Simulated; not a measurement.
All-electron atom: Cr in [Ar] 3d5 4s1. Method: non-relativistic Kohn-Sham, exchange-only PBE, spin-polarised, spherical densities, point nucleus; open shells are filled with parallel spins first; computed with a radial shooting solver on a logarithmic mesh with Libxc functionals.

X-ray form factor f0, the Fourier transform of the density (f0(0) = 24):

sin(theta)/lambda (1/angstrom),f0 (electrons)
0.05,23.333
0.1,21.763
0.15,19.941
0.2,18.154
0.25,16.469
0.3,14.905
0.4,12.219
0.5,10.188
0.6,8.758
0.8,7.096
1,6.135
1.25,5.133
1.5,4.183
2,2.694

Time and hardware: the calculation behind this took 0.16 s of wall time on one thread (processor not recorded).
